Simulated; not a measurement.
Reactions of `NCB(O)Cl`.

Gas-phase electronic energies from the program, PBE0-D4/def2-TZVP geometries. CBS: MP2 limit from def2 TZ/QZ plus the TZ coupled-cluster correction, frozen cores. This one scheme is used for every species, atoms too. Open shells (•) are unrestricted, without spin–orbit coupling. Spin–orbit coupling would lower the free atoms: a little for B, C, Cl, O. Each species was taken in one conformer, which may not be the lowest.

```
                                                                                                                               reaction  MP2/CBS(def2) (eV)  HF/CBS(def2) (eV)  CCSD/CBS(def2) (eV)  CCSD(T)/CBS(def2) (eV)
                                                                                                                `NCB(O)Cl` → `NB(Cl)CO`                0.16               0.15                 0.15                    0.15
`NCB(O)Cl` + `[OH][Al-]1([OH])[O]C(C(F)(F)F)=CC(C(F)(F)F)=[O+]1` → `O[B-]1(Cl)OC(C(F)(F)F)=CC(C(F)(F)F)=[O+]1` + `N[CH2][Al]([OH])[OH]`                1.63               1.99                 1.71                    1.65
                                                                                                    `NCB(O)Cl` + `SS` → `NCSS` + `OBCl`                0.03               0.15                 0.12                    0.08
                                                                                      `NCB(O)Cl` + `CB(Cl)Cl` → `OB(Cl)Cl` + `CB(Cl)CN`                0.03               0.03                 0.03                    0.03
                                                                                              `NCB(O)Cl` + `CNCN` → `NB(O)Cl` + `CNCCN`               -1.56              -1.59                -1.53                   -1.51
                                                                                            `NCB(O)Cl` → B• + C• + Cl• + 5 H• + N• + O•               40.76              28.60                39.16                   39.81
                                                                                            `NCB(O)Cl` + `BSC=C` → `BSB(O)Cl` + `C=CCN`               -0.45              -0.51                -0.45                   -0.44
                                                                                                      `NCB(O)Cl` + H–F → `NCF` + `OBCl`                0.48               0.08                 0.39                    0.40
                                                                                                     `NCB(O)Cl` + CH₄ → `CB(O)CN` + HCl                1.00               0.99                 0.93                    0.95
                                                                                                        `NCB(O)Cl` + H₂ → `NCBCl` + H₂O                1.15               1.03                 1.08                    1.11
```

Largest T1 diagnostic: 0.015, for `O[B-]1(Cl)OC(C(F)(F)F)=CC(C(F)(F)F)=[O+]1`.

Wall-clock times of runs on species here (2 to 19 atoms): PBE0-D4/def2-TZVP relaxation (25 runs), 0.15 to 51 s each on 2 to 11 threads, plus one NVIDIA H100 GPU for 3 of the runs; PBE0-D4/def2-TZVP vibrational analysis (19 runs), 0.15 s to 2.9 min each on 2 to 4 threads. They ran on various AMD EPYC, Arm Neoverse and Intel Xeon processors (where recorded). Some hosts and some GPUs were shared, and the program was a development build.
